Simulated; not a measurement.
A set of 12 reactions (ligand exchange), with CCSD(T)/CBS values in kJ/mol:

| reaction | ΔE |
| --- | --- |
| `C=[N][GeH3]` + `NCS` → `SC[NH][GeH3]` + `C=N` | -14.7 |
| `[SiH3]C[SiH2][TeH]` + `C[CH2][AlH][OH]` → `C[CH2][AlH][O][SiH3]` + `C[SiH2][TeH]` | -105.6 |
| `BCCl` + `C#C[SiH2]O` → `BO[SiH2]C#C` + `CCl` | -135.9 |
| `C[SiH](C)[GeH3]` + `BN` → `BN[SiH](C)C` + GeH₄ | -33.2 |
| `B[SiH2]N[SiH2]F` + H₂Te → `F[SiH2][TeH]` + `B[SiH2]N` | 15.6 |
| `OC(O)(F)O[SiH3]` + `CBS` → `CBS[SiH3]` + `OC(O)(O)F` | 35.1 |
| `O[BH][AlH2]` + `[SiH3][AlH][SH]` → `[AlH2][S][AlH][SiH3]` + `BO` | -173.3 |
| `BrC[SiH2]Br` + `BO` → `BO[SiH2]Br` + `CBr` | -86.0 |
| `CC(C)(C)[NH][Zr]([F])([F])[F]` + `N=C=O` → `O=C=[N][Zr]([F])([F])[F]` + `CC(C)(C)N` | -52.4 |
| `[SH][Hf]([Cl])([Cl])[Cl]` + `CC(C)N` → `CC(C)[NH][Hf]([Cl])([Cl])[Cl]` + H₂S | 4.3 |
| `F[CH]([SiH3])[AlH][SH]` + CH₃NH₂ → `C[NH][AlH][SH]` + `FC[SiH3]` | -96.8 |
| `CC(C)[NH][Al]([F])[F]` + H₂Se → `[F][Al]([F])[SeH]` + `CC(C)N` | -29.0 |

Computed with an electronic-structure code on PBE0-D4/def2-TZVP structures; ΔE is electronic, products minus reactants. CCSD(T)/CBS is the MP2 limit (def2-TZVPP, def2-QZVPP) plus CCSD(T) − MP2 in def2-TZVPP, frozen cores. This one scheme is used for every species. Functionals use def2-TZVPP. B3LYP here is the variant with VWN-RPA as its local correlation; programs differ in this. Elements past krypton have def2 core potentials. For Br, Ge, Hf, Se, Te, Zr outer-core shells are correlated without core-valence functions, which leaves a few kJ/mol of doubt a bond. Scalar relativity is left out up to krypton. One conformer a species, not always the lowest. Close contacts that the SMILES don't draw, and that count in the energies: H···Al 2.01 Å in `[AlH2][S][AlH][SiH3]`.

Q: Give the mean, mean absolute and largest difference (level minus CCSD(T)/CBS, kJ/mol) for: PBE-D4, r2SCAN-D4, PBE0-D4, B3LYP-D4, ωB97M-V, r2SCAN, B3LYP, MP2/def2-TZVPP, SCS-MP2/def2-TZVPP, CCSD/def2-TZVPP, HF/def2-QZVPP, MP2/def2-QZVPP, SCS-MP2/def2-QZVPP, MP2/CBS(def2). (Best estimate.)

A: Computed: 
```json
{"level": "PBE-D4", "mean": "4.4", "mean absolute": "7.5", "largest": "15.4"}
{"level": "r2SCAN-D4", "mean": "0.6", "mean absolute": "2.6", "largest": "5.7"}
{"level": "PBE0-D4", "mean": "2.0", "mean absolute": "5.2", "largest": "10.5"}
{"level": "B3LYP-D4", "mean": "0.8", "mean absolute": "3.3", "largest": "9.5"}
{"level": "ωB97M-V", "mean": "1.1", "mean absolute": "2.4", "largest": "8.1"}
{"level": "r2SCAN", "mean": "0.5", "mean absolute": "2.9", "largest": "8.6"}
{"level": "B3LYP", "mean": "0.3", "mean absolute": "7.7", "largest": "21.6"}
{"level": "MP2/def2-TZVPP", "mean": "-1.5", "mean absolute": "2.8", "largest": "-9.0"}
{"level": "SCS-MP2/def2-TZVPP", "mean": "-1.8", "mean absolute": "4.4", "largest": "-7.5"}
{"level": "CCSD/def2-TZVPP", "mean": "-0.2", "mean absolute": "4.4", "largest": "9.8"}
{"level": "HF/def2-QZVPP", "mean": "-7.4", "mean absolute": "17.3", "largest": "-35.7"}
{"level": "MP2/def2-QZVPP", "mean": "-2.0", "mean absolute": "2.3", "largest": "-11.7"}
{"level": "SCS-MP2/def2-QZVPP", "mean": "-2.4", "mean absolute": "3.6", "largest": "-7.3"}
{"level": "MP2/CBS(def2)", "mean": "-2.0", "mean absolute": "2.7", "largest": "-13.7"}
```

The largest T1 diagnostic in the set is 0.018, for `O=C=[N][Zr]([F])([F])[F]` (customary mark 0.02).

CCSD(T)/CBS is a level of theory with its own doubt, and the functionals carry their triple-zeta basis error, so these figures describe this set and don't rank the functionals.

Wall-clock times of runs on species here (3 to 19 atoms): PBE-D4/def2-TZVPP single point (46 runs), 0.2 to 13 s each on 2 to 5 threads, plus one NVIDIA H100 GPU for 4 of the runs; B3LYP-D4/def2-TZVPP single point (46 runs), 0.25 to 13 s each on 2 to 5 threads, plus one NVIDIA H100 GPU for 4 of the runs; B97M-V/def2-TZVPP single point (39 runs), 0.55 to 25 s each on 2 to 5 threads, plus one NVIDIA H100 GPU for 2 of the runs; MP2/def2-QZVPP single point (37 runs), 3.4 to 64 s each on 2 to 5 threads, plus one NVIDIA H100 GPU for 4 of the runs; CCSD(T)/def2-QZVPP single point (9 runs), 3 to 37 s each on 2 threads; PBE0-D4/def2-TZVP vibrational analysis (38 runs), 1.5 s to 5.3 min each on 2 to 5 threads, plus one NVIDIA H100 GPU for one of the runs. They ran on various AMD EPYC, Arm Neoverse and Intel Xeon processors (where recorded). Some hosts and some GPUs were shared, and the program was a development build.
